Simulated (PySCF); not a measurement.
## EPR parameters of C3H12NOSi2

Species: C₃H₁₂NOSi₂ (doublet state).
Structure used (GFN2-xTB), in Å, numbered top down from 1:
```
atom  x, y, z in Å
C1    -3.5553   -0.3319    0.0215
N2    -2.1243   -0.1580    0.0125
Si3   -1.3195    0.8606   -1.1173
Si4    0.9315    0.6982   -0.7453
C5     1.3432   -0.8542    0.1694
O6     2.5537   -1.2942    0.5821
C7     3.6572   -0.4593    0.3564
H8    -3.8200   -1.2713    0.5117
H9    -4.0779    0.4848    0.5335
H10   -3.9072   -0.3653   -1.0072
H11   -1.7413   -0.2273    0.9433
H12   -1.7833    0.3780   -2.4250
H13   -1.7731    2.2675   -1.0674
H14    1.4886    1.8589   -0.0146
H15    1.6647    0.7693   -2.0299
H16    0.5961   -1.5986    0.4039
H17    4.5409   -1.0230    0.6531
H18    3.5859    0.4540    0.9549
H19    3.7301   -0.1791   -0.6976
```

The hyperfine couplings belong to this conformer and change with its torsions.

Identity: `CO[CH][SiH2][SiH2]NC` [radical].

The calculation used UKS B3LYP, pcH-1 on C H N O Si, non-relativistic, mean-field spin-orbit, GIAO (PySCF 2.14.0). One conformer (not necessarily the lowest) at the GFN2-xTB geometry, without solvent, vibrations or thermal averaging. Couplings are sensitive to structure, and on GFN2-xTB geometries they can be far from those on DFT ones. No stability test was run, so a lower SCF solution isn't excluded.

```json
{"g1, g2, g3": "2.00212, 2.00361, 2.00478", "g_iso": "2.00351", "Form of g": "rhombic: the two nearest values differ by 44 % of g3 − g1", "⟨S²⟩": "0.7535 (exact 0.7500)", "HOMO–LUMO gap, α and β orbitals": "4.65, 4.74 eV", "Total energy": "-830.48884 Eh"}
```

Isotropic coupling and dipolar principal values T1 to T3, in MHz; ρ(0) is the spin density at the nucleus:

| atom | isotope | a_iso | of which spin–orbit | T1 | T2 | T3 | Mulliken spin population | ρ(0) (bohr⁻³) |
| --- | --- | --- | --- | --- | --- | --- | --- | --- |
| C1 | 13C | 0.0 | 0.0 | -0.2 | -0.1 | 0.3 | 0.00 | 0.0000 |
| N2 | 14N | 0.2 | 0.0 | -0.2 | 0.0 | 0.2 | 0.00 | 0.0005 |
| Si3 | 29Si | 2.5 | 0.0 | -0.6 | 0.0 | 0.6 | 0.00 | -0.0028 |
| Si4 | 29Si | 42.7 | -0.1 | -1.9 | -0.7 | 2.6 | -0.01 | -0.0481 |
| C5 | 13C | 67.7 | 0.0 | -64.9 | -63.7 | 128.6 | 0.80 | 0.0603 |
| O6 | 17O | -24.9 | 0.1 | -74.8 | 36.3 | 38.5 | 0.15 | 0.0411 |
| C7 | 13C | -6.6 | 0.0 | -1.7 | -0.9 | 2.5 | -0.02 | -0.0059 |
| H8 | 1H | 0.0 | 0.0 | -0.5 | -0.5 | 1.0 | 0.00 | 0.0000 |
| H9 | 1H | 0.1 | 0.0 | -0.4 | -0.4 | 0.8 | 0.00 | 0.0000 |
| H10 | 1H | 0.3 | 0.0 | -0.5 | -0.4 | 0.9 | 0.00 | 0.0001 |
| H11 | 1H | -0.1 | 0.0 | -2.3 | -1.6 | 3.9 | 0.00 | 0.0000 |
| H12 | 1H | -0.4 | 0.0 | -0.9 | -0.9 | 1.8 | 0.00 | -0.0001 |
| H13 | 1H | -1.6 | 0.0 | -0.8 | -0.7 | 1.5 | 0.00 | -0.0004 |
| H14 | 1H | 71.9 | 0.0 | -3.3 | -1.9 | 5.1 | 0.04 | 0.0161 |
| H15 | 1H | 90.3 | 0.0 | -3.2 | -1.5 | 4.8 | 0.05 | 0.0202 |
| H16 | 1H | -50.2 | 0.0 | -30.5 | -0.7 | 31.3 | -0.04 | -0.0112 |
| H17 | 1H | -1.3 | 0.0 | -3.3 | -2.7 | 6.0 | 0.00 | -0.0003 |
| H18 | 1H | 21.2 | 0.0 | -3.6 | -3.0 | 6.6 | 0.01 | 0.0047 |
| H19 | 1H | 15.0 | 0.0 | -3.7 | -3.1 | 6.7 | 0.01 | 0.0034 |

The largest Mulliken spin populations are on C5 (+0.80) and O6 (+0.15). The angles at C5 add up to 359.9°, so it is planar; its axial dipolar tensor and the negative coupling of its proton fit spin in a p orbital normal to that plane.

Axes: g3 points within 3° of the O6–C7 bond.

Under fast tumbling the dipolar parts average out, and these isotropic splittings remain: 2 × 1H (H14/H15, I = 1/2, 3 lines) with 2.89 mT, 1 × 1H (H16, I = 1/2, 2 lines) with 1.79 mT, 3 × 1H (H17/H18/H19, I = 1/2, 4 lines) with 0.42 mT and 2 × 1H (H12/H13, I = 1/2, 3 lines) with 0.04 mT.

Means are taken over nuclei equivalent by connectivity, which assumes that they swap fast. The three 1H nuclei of mean +11.7 MHz run from -1.3 to 21.2 MHz in the frozen geometry. The 1H value of +81.1 MHz is a mean of couplings from 71.9 to 90.3 MHz in this one geometry, not an average over conformers.

The 17O coupling of O6 (-24.9 MHz) shows only in satellite lines or after enrichment, since that isotope makes up about 0.038 % of natural oxygen.

The 29Si coupling of Si4 (42.7 MHz) shows only in satellite lines or after enrichment, since that isotope makes up about 4.7 % of natural silicon.

Examples of negative spin density at the nucleus (bohr⁻³): Si4 (-0.0481), H16 (-0.0112) and C7 (-0.0059).

On Arm Neoverse V2, one thread, shared host, this took 1.7 min (grids of density and orbitals included) and 1.1 GiB of memory at its peak.
